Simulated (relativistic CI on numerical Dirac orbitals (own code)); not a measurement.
Energy levels of Mc68+

Computed by Dirac-Coulomb-Breit CI, KLI orbitals optimised for each configuration, model QED, unscaled Slater integrals (own radial code, finite nucleus).

Configurations in the expansion (outside the closed core [Ar] 3d10): 4s²4p⁶4d¹⁰4f, 4s²4p⁶4d⁹4f², 4s²4p⁵4d¹⁰4f², 4s²4p⁶4d¹⁰5s, 4s²4p⁶4d¹⁰5p, 4s²4p⁶4d⁹4f5s, 4s4p⁶4d¹⁰4f², 4s²4p⁶4d¹⁰5d, 4s²4p⁶4d⁹4f5p, 4s²4p⁶4d¹⁰5f, 4s²4p⁶4d¹⁰5g, 4s²4p⁵4d¹⁰4f5s, 4s²4p⁶4d¹⁰6s, 4s²4p⁶4d⁹4f5f, 4s²4p⁶4d¹⁰6p, 4s²4p⁶4d¹⁰6d, 4s²4p⁶4d¹⁰6f, 4s4p⁶4d¹⁰5s², 4s²4p⁶4d¹⁰7s, 4s²4p⁶4d¹⁰7d, 4s²4p⁶4d¹⁰8s, 4s4p⁶4d¹⁰4f5p. Double excitations out of closed p, d and f shells are left out; levels of such configurations are missing from the list, as are those of other unlisted configurations, and high levels can miss mixing partners.

The lowest level is 4s²4p⁶4d¹⁰4f ²F°5/2, with 100 % of that term; Hund's rules for 4s²4p⁶4d¹⁰4f give ²F° with J = 5/2, in agreement.

```tsv
No.	Configuration	Term	J	E (eV)	%	Landé g	jj configuration (%)
1	4s²4p⁶4d¹⁰4f	²F°	5/2	0.000	100	0.844	4f5/2 (100)
2	4s²4p⁶4d¹⁰4f	²F°	7/2	53.840	100	1.131	4f7/2 (100)
3	4d⁹4f²(3H)	⁴G	5/2	399.484	32	0.884	4d5/2^5 4f5/2^2 (99)
4	4d⁹4f²(3H)	⁴F	3/2	400.415	82	0.474	4d5/2^5 4f5/2^2 (96)
5	4d⁹4f²(3H)	⁴G	7/2	404.501	33	0.964	4d5/2^5 4f5/2^2 (98)
6	4d⁹4f²(3H)	²K	13/2	406.108	44	0.971	4d5/2^5 4f5/2^2 (100)
7	4d⁹4f²(3H)	⁴H	9/2	409.227	30	0.966	4d5/2^5 4f5/2^2 (99)
8	4d⁹4f²(3H)	⁴I	11/2	411.491	30	0.963	4d5/2^5 4f5/2^2 (100)
9	4d⁹4f²(1D)	²D	5/2	411.737	26	1.006	4d5/2^5 4f5/2^2 (98)
10	4d⁹4f²(3F)	⁴G	7/2	416.774	28	1.002	4d5/2^5 4f5/2^2 (99)
11	4d⁹4f²(3F)	⁴D	3/2	417.059	31	1.106	4d5/2^5 4f5/2^2 (97)
12	4d⁹4f²(3F)	⁴P	1/2	420.636	51	1.763	4d5/2^5 4f5/2^2 (97)
13	4d⁹4f²(3F)	²H	9/2	421.110	30	0.999	4d5/2^5 4f5/2^2 (99)
14	4d⁹4f²(1S)	²D	5/2	437.522	34	1.186	4d5/2^5 4f5/2^2 (97)
15	4d⁹4f²(3H)	⁴F	7/2	451.321	40	1.165	4d5/2^5 4f5/2 4f7/2 (99)
16	4d⁹4f²(3H)	⁴K	15/2	455.319	69	1.077	4d5/2^5 4f5/2 4f7/2 (100)
17	4d⁹4f²(3F)	⁴G	9/2	456.172	40	1.186	4d5/2^5 4f5/2 4f7/2 (97)
18	4d⁹4f²(3H)	⁴F	5/2	456.896	48	0.961	4d5/2^5 4f5/2 4f7/2 (98)
19	4d⁹4f²(3F)	⁴H	11/2	458.845	51	1.140	4d5/2^5 4f5/2 4f7/2 (99)
20	4d⁹4f²(1I)	²G	7/2	459.965	39	1.087	4d5/2^5 4f5/2 4f7/2 (99)
21	4d⁹4f²(3F)	⁴H	13/2	460.490	35	1.113	4d5/2^5 4f5/2 4f7/2 (99)
22	4d⁹4f²(3H)	²H	9/2	463.122	46	0.996	4d5/2^5 4f5/2 4f7/2 (99)
23	4d⁹4f²(1I)	²L	17/2	463.550	77	1.073	4d5/2^5 4f5/2 4f7/2 (99)
24	4d⁹4f²(3F)	⁴D	5/2	464.035	32	1.144	4d5/2^5 4f5/2 4f7/2 (98)
25	4d⁹4f²(3H)	⁴I	13/2	464.194	41	1.053	4d5/2^5 4f5/2 4f7/2 (100)
26	4d⁹4f²(1G)	²H	11/2	465.117	36	1.052	4d5/2^5 4f5/2 4f7/2 (100)
27	4d⁹4f²(1G)	²D	3/2	465.358	54	0.923	4d5/2^5 4f5/2 4f7/2 (98)
28	4d⁹4f²(3H)	⁴G	9/2	465.476	53	1.101	4d5/2^5 4f5/2 4f7/2 (99)
29	4d⁹4f²(3F)	⁴F	7/2	465.602	25	1.093	4d5/2^5 4f5/2 4f7/2 (98)
30	4d⁹4f²(3F)	⁴D	1/2	467.508	45	0.570	4d5/2^5 4f5/2 4f7/2 (99)
```

Energies count from the lowest computed level; ° marks odd parity. Percentages are summed over parent terms; the parents shown are those of the largest component, closed shells are left out there. Filled j subshells are mostly left out of the jj labels.

The mean weight of the leading LS term, summed over parents, in these 30 levels is 46 %, and that of the leading jj configuration (from the same eigenvectors) 99 %, so jj coupling describes them better and the LS labels are nominal.

At this charge energies of transitions that change n are usually good to better than 1 %, and those within a shell (Δn = 0) to a few per cent.

LS names give the leading component of a level, which can be under half, so a name can repeat, a term be missing and a line seem to break the LS rules.

Cost: the calculation behind this took 3.4 s of wall time on one thread of AMD EPYC 7R43 (Zen 3). The host was shared with other jobs.
